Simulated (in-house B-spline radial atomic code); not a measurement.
Ionisation energies along the 10-electron series, configuration [He] 2s2 2p6, as differences of self-consistent energies. NIST's values go from ground level to ground level; the uncertainty of those that are theory runs from under 0.1 % in few-electron ions to several per cent in heavy many-electron ones. Computed with an all-electron radial atomic-structure program (B-spline basis): non-relativistic Hartree-Fock, average of the configuration, point nuclei.

This level leaves out relativity, spin-orbit splitting included, which matters for heavy ions.

```tsv
ion	configuration after	ionisation energy (eV)	IE/(q+1)² (eV)	-ε less Coulomb ΔSCF (eV)	tabulated value (eV)	computed minus tabulated (eV)
Pb72+	[He] 2s2 2p5	19338.0	3.6288	3.0093	19590	-252
Bi73+	[He] 2s2 2p5	?	?	?	?	?
Po74+	[He] 2s2 2p5	20378.2	3.6228	3.0092	20670	-292
At75+	[He] 2s2 2p5	20908.5	3.6199	3.0091	21210	-302
Rn76+	[He] 2s2 2p5	?	?	?	?	?
Fr77+	[He] 2s2 2p5	21989.5	3.6143	3.0089	22330	-341
```

**Question.** Fill in the row of Bi73+.

**Answer.** ionisation energy (eV): 19854.7; IE/(q+1)² (eV): 3.6258; -ε less Coulomb ΔSCF (eV): 3.0092; tabulated value (eV): 20130; computed minus tabulated (eV): -275.

**Question.** Fill in the row of Rn76+.

**Answer.** ionisation energy (eV): 21445.6; IE/(q+1)² (eV): 3.6171; -ε less Coulomb ΔSCF (eV): 3.009; tabulated value (eV): 21770; computed minus tabulated (eV): -324.

Time and hardware: 12 timed runs behind this needed 0.02 to 0.04 s of wall time each (median 0.03 s), on one thread (processor not recorded).
